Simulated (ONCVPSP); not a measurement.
# Building the ONCV potential for Pt (PBE, scalar-relativistic).

Input for ONCVPSP 4.0.1:

```
# ATOM AND REFERENCE CONFIGURATION
# atsym  z   nc   nv     iexc    psfile
  Pt 78.00   10    4        4      upf
#
#   n    l    f
    1    0    2.00
    2    0    2.00
    2    1    6.00
    3    0    2.00
    3    1    6.00
    3    2   10.00
    4    0    2.00
    4    1    6.00
    4    2   10.00
    4    3   14.00
    5    0    2.00
    5    1    6.00
    5    2    9.00
    6    0    1.00
#
# PSEUDOPOTENTIAL AND OPTIMIZATION
# lmax
    2
#
#   l,   rc,      ep,       ncon, nbas, qcut
    0    1.55    0.00    4    8    6.40
    1    1.75    0.00    3    7    6.70
    2    2.10    0.00    4    9    6.10
#
# LOCAL POTENTIAL
# lloc, lpopt,  rc(5),   dvloc0
    4    5    1.25    2.00
#
# VANDERBILT-KLEINMAN-BYLANDER PROJECTORs
# l, nproj, debl
    0    2    1.00
    1    2    1.80
    2    2    1.00
#
# MODEL CORE CHARGE
# icmod, fcfact, rcfact
    3    4.00    1.70
#
# LOG DERIVATIVE ANALYSIS
# epsh1, epsh2, depsh
   -5.00    5.00    0.04
#
# OUTPUT GRID
# rlmax, drl
    6.00    0.01
#
# TEST CONFIGURATIONS
# ncnf
    4
# nvcnf
#   n    l    f
    4
    5    0    2.00
    5    1    6.00
    5    2    9.00
    6    0    0.00
#
    4
    5    0    2.00
    5    1    6.00
    5    2    8.00
    6    0    0.00
#
    4
    5    0    2.00
    5    1    6.00
    5    2    7.00
    6    0    0.00
#
    5
    5    0    2.00
    5    1    6.00
    5    2    9.00
    6    0    0.00
    6    1    1.00
#
```

Command:

```bash
oncvpsp.x < Pt.dat > Pt.out
```

Output (shortened: citation, most of the input echo, consistency checks and plot data are left out):

```
ONCVPSP  (Optimized Norm-Conservinng Vanderbilt PSeudopotential)
scalar-relativistic version 4.0.1

#   n    l    f        energy (Ha)
    1    0    2.00    -2.8825898E+03
    2    0    2.00    -5.0638549E+02
    2    1    6.00    -4.3878888E+02
    3    0    2.00    -1.1894639E+02
    3    1    6.00    -9.9265241E+01
    3    2   10.00    -7.7944108E+01
    4    0    2.00    -2.5560096E+01
    4    1    6.00    -1.9107263E+01
    4    2   10.00    -1.1275922E+01
    4    3   14.00    -2.5752918E+00
    5    0    2.00    -3.7417935E+00
    5    1    6.00    -2.0586542E+00
    5    2    9.00    -2.2568882E-01
    6    0    1.00    -2.0797764E-01

Reference configufation results
  iterations    29
  all-electron total energy (Ha)   -1.84135155D+04

Begin loop to  construct optimized pseudo wave functions
and semi-local pseudopoentials for all angular momenta

Calculating optimized projector #   1

 for l=   0

    Fraction of norm inside rc  0.958510
    Optimizing pswf for qcut=   6.40 a_B^-1,  ecut=  20.48 Ha
    Residual kinetic energy error=  2.99D-04 Ha

    Energy error per electron        Cutoff
         Ha          eV             Ha
         0.01000     0.27211       13.13
         0.00100     0.02721       18.08
         0.00010     0.00272       44.98
         0.00001     0.00027       76.48

Calculating optimized projector #   2

 for l=   0

    Fraction of norm inside rc  0.062292
    Optimizing pswf for qcut=   6.40 a_B^-1,  ecut=  20.48 Ha
    Residual kinetic energy error=  2.69D-04 Ha

    Energy error per electron        Cutoff
         Ha          eV             Ha
         0.01000     0.27211        8.73
         0.00100     0.02721       17.49
         0.00010     0.00272       30.49
         0.00001     0.00027       85.35

WARNING wellstate: negative energy specified for n= 6 l=  1
WARNING scattering state with energy  0.25000000
WARNING will be used for the first projector

   Wellstate for l =  1  n =  6
     eigenvalue =   0.2500
     asymptotic potential =   0.7500
     half-point radius =  3.5120

Calculating optimized projector #   1

 for l=   1

    Fraction of norm inside rc  0.940336
    Optimizing pswf for qcut=   6.70 a_B^-1,  ecut=  22.47 Ha
    Residual kinetic energy error=  6.02D-07 Ha

    Energy error per electron        Cutoff
         Ha          eV             Ha
         0.01000     0.27211       11.80
         0.00100     0.02721       14.96
         0.00010     0.00272       17.50
         0.00001     0.00027       19.54

Calculating optimized projector #   2

 for l=   1

    Fraction of norm inside rc  0.087234
    Optimizing pswf for qcut=   6.70 a_B^-1,  ecut=  22.47 Ha
    Residual kinetic energy error=  4.88D-06 Ha

    Energy error per electron        Cutoff
         Ha          eV             Ha
         0.01000     0.27211        9.75
         0.00100     0.02721       12.87
         0.00010     0.00272       15.26
         0.00001     0.00027       17.68

   Wellstate for l =  2  n =  6
     eigenvalue =   0.7743
     asymptotic potential =   1.2743
     half-point radius =  3.8134

Calculating optimized projector #   1

 for l=   2

    Fraction of norm inside rc  0.761989
    Optimizing pswf for qcut=   6.10 a_B^-1,  ecut=  18.61 Ha
    Residual kinetic energy error=  5.29D-05 Ha

    Energy error per electron        Cutoff
         Ha          eV             Ha
         0.01000     0.27211       12.56
         0.00100     0.02721       15.45
         0.00010     0.00272       17.83
         0.00001     0.00027       48.30

Calculating optimized projector #   2

 for l=   2

    Fraction of norm inside rc  0.159827
    Optimizing pswf for qcut=   6.10 a_B^-1,  ecut=  18.61 Ha
    Residual kinetic energy error=  6.01D-05 Ha

    Energy error per electron        Cutoff
         Ha          eV             Ha
         0.01000     0.27211       12.28
         0.00100     0.02721       15.49
         0.00010     0.00272       18.12
         0.00001     0.00027       26.77

Construct Vanderbilt / Kleinmman-Bylander projectors

B matrix Hermiticity error, ll=   0
   1   2    5.7798E-04

  Orthonormal projector coefficients  1.0217E+01  1.8119E+00

B matrix Hermiticity error, ll=   1
   1   2    3.6235E-04

  Orthonormal projector coefficients  5.2070E+00  6.8119E-01

B matrix Hermiticity error, ll=   2
   1   2    1.2574E-04

  Orthonormal projector coefficients  3.2622E+00 -1.2366E+00

Model core correction analysis
  based on d2Exc/dn_idn_j

d2excae - all-electron derivatives

   -2.978615D-02   -2.551563D-02   -1.202580D-02   -1.488350D-03
   -2.551568D-02   -2.492211D-02   -1.505539D-02   -2.178166D-03
   -1.202587D-02   -1.505544D-02   -1.688219D-02   -1.043470D-02
   -1.488298D-03   -2.177929D-03   -1.043361D-02   -2.464985D-02

d2excps - pseudofunction derivatives with no core correction

   -5.127695D-02   -3.536563D-02   -1.342500D-02   -3.290542D-03
   -3.536692D-02   -3.149532D-02   -1.632672D-02   -2.937803D-03
   -1.342519D-02   -1.632686D-02   -1.784733D-02   -1.055348D-02
   -3.291797D-03   -2.937613D-03   -1.055240D-02   -2.480838D-02

rms 2nd derivative error    6.684493E-03

rmatch, rhocmatch    0.8262   16.3472

Teter function model core charge with specified parameters

d2excps - pseudofunction derivatives with core correction

   -2.459508D-02   -2.004975D-02   -9.137391D-03   -1.592086D-03
   -2.004977D-02   -1.947124D-02   -1.210249D-02   -2.221314D-03
   -9.137374D-03   -1.210245D-02   -1.552433D-02   -1.034497D-02
   -1.592037D-03   -2.221099D-03   -1.034390D-02   -2.452962D-02

rms 2nd derivative error    3.086632E-03

Pseudoatom total energy -121.771355

Diagnostic tests using Vanderbilt-Kleinman-Bylander pseudopotentials
  1 or more projectors used as specified by nproj input data

   l    rcore       rmatch      e in        delta e   norm test  slope test

   0   1.5577201   1.6050159  -3.7417935   0.0000061   1.0002583   1.0002421
   0   1.5577201   1.6050159  -0.2079776   0.0000059   1.0000540   1.0000427

   1   1.7556949   1.8090016  -2.0586542   0.0000061   1.0002056   1.0002065
   1   1.7556949   1.8090016   0.2500000   0.0000651   1.0003021   1.0003021

   2   2.1008182   2.1646036  -0.2256888  -0.0000034   1.0000982   1.0001003
   2   2.1008182   2.1646036   0.7743112  -0.0000012   1.0002313   1.0002313

 Testing for bound ghosts
   n   l    E NL Schr. Eq   E Basis Diag.   E Cutoff

   1   0       -3.741787       -3.741785    109.15
   2   0       -0.207972       -0.147758    109.15

   2   1       -2.058648       -2.058651     72.81

   3   2       -0.225692       -0.225042    100.52

 Testing for highly-localized positive-energy ghosts
       l    <radius>/rc     E Basis Diag.   E Cutoff

Test configuration 0

   n   l     f        eae           eps        diff
   1   0  2.0000-2882.58977367
   2   0  2.0000 -506.38549181
   2   1  6.0000 -438.78887724
   3   0  2.0000 -118.94638657
   3   1  6.0000  -99.26524108
   3   2 10.0000  -77.94410828
   4   0  2.0000  -25.56009571
   4   1  6.0000  -19.10726267
   4   2 10.0000  -11.27592159
   4   3 14.0000   -2.57529182
   5   0  2.0000   -3.74179352   -3.74178746    6.06D-06
   5   1  6.0000   -2.05865417   -2.05864808    6.10D-06
   5   2  9.0000   -0.22568882   -0.22569223   -3.41D-06
   6   0  1.0000   -0.20797764   -0.20797175    5.89D-06

    Total energies and differences
      AE_ref= -1.84135155D+04  AE_tst= -1.84135155D+04  dif=  0.00D+00
      PS_ref= -1.21771355D+02  PS_tst= -1.21771355D+02  dif=  1.14D-12
      PSP excitation error= -1.14D-12

Test configuration 1

   n   l     f        eae           eps        diff
   1   0  2.0000-2882.89240984
   2   0  2.0000 -506.68531004
   2   1  6.0000 -439.08875233
   3   0  2.0000 -119.24688898
   3   1  6.0000  -99.56574982
   3   2 10.0000  -78.24436605
   4   0  2.0000  -25.86106209
   4   1  6.0000  -19.40820667
   4   2 10.0000  -11.57675623
   4   3 14.0000   -2.87621042
   5   0  2.0000   -4.04436786   -4.04697973   -2.61D-03
   5   1  6.0000   -2.36315234   -2.36394798   -7.96D-04
   5   2  9.0000   -0.52566799   -0.52576374   -9.57D-05

    Total energies and differences
      AE_ref= -1.84135155D+04  AE_tst= -1.84131776D+04  dif=  3.38D-01
      PS_ref= -1.21771355D+02  PS_tst= -1.21433173D+02  dif=  3.38D-01
      PSP excitation error= -2.98D-04

Test configuration 2

   n   l     f        eae           eps        diff
   1   0  2.0000-2883.36447650
   2   0  2.0000 -507.15873813
   2   1  6.0000 -439.56215014
   3   0  2.0000 -119.71931376
   3   1  6.0000 -100.03816843
   3   2 10.0000  -78.71701409
   4   0  2.0000  -26.33295258
   4   1  6.0000  -19.88008133
   4   2 10.0000  -12.04865177
   4   3 14.0000   -3.34775115
   5   0  2.0000   -4.51160619   -4.51349982   -1.89D-03
   5   1  6.0000   -2.82397749   -2.82489460   -9.17D-04
   5   2  8.0000   -0.95099938   -0.95134411   -3.45D-04

    Total energies and differences
      AE_ref= -1.84135155D+04  AE_tst= -1.84124439D+04  dif=  1.07D+00
      PS_ref= -1.21771355D+02  PS_tst= -1.20699134D+02  dif=  1.07D+00
      PSP excitation error= -5.98D-04

Test configuration 3

   n   l     f        eae           eps        diff
   1   0  2.0000-2883.90083496
   2   0  2.0000 -507.69692379
   2   1  6.0000 -440.10034570
   3   0  2.0000 -120.25504433
   3   1  6.0000 -100.57389057
   3   2 10.0000  -79.25320425
   4   0  2.0000  -26.86717748
   4   1  6.0000  -20.41421329
   4   2 10.0000  -12.58272502
   4   3 14.0000   -3.88099001
   5   0  2.0000   -5.03602414   -5.03734245   -1.32D-03
   5   1  6.0000   -3.33861310   -3.34008926   -1.48D-03
   5   2  7.0000   -1.42458938   -1.42529908   -7.10D-04

    Total energies and differences
      AE_ref= -1.84135155D+04  AE_tst= -1.84112599D+04  dif=  2.26D+00
      PS_ref= -1.21771355D+02  PS_tst= -1.19514422D+02  dif=  2.26D+00
      PSP excitation error= -1.36D-03

Test configuration 4

   n   l     f        eae           eps        diff
   1   0  2.0000-2882.66484522
   2   0  2.0000 -506.45891313
   2   1  6.0000 -438.86229266
   3   0  2.0000 -119.02037242
   3   1  6.0000  -99.33922529
   3   2 10.0000  -78.01793597
   4   0  2.0000  -25.63442241
   4   1  6.0000  -19.18156777
   4   2 10.0000  -11.35015059
   4   3 14.0000   -2.64957764
   5   0  2.0000   -3.81715026   -3.81891196   -1.76D-03
   5   1  6.0000   -2.13499206   -2.13544772   -4.56D-04
   5   2  9.0000   -0.29821172   -0.29823300   -2.13D-05
   6   1  1.0000   -0.06745135   -0.06747123   -1.99D-05

    Total energies and differences
      AE_ref= -1.84135155D+04  AE_tst= -1.84133300D+04  dif=  1.86D-01
      PS_ref= -1.21771355D+02  PS_tst= -1.21585632D+02  dif=  1.86D-01
      PSP excitation error= -1.66D-04
```

The run took about 3.7 s on one core of a shared server CPU.
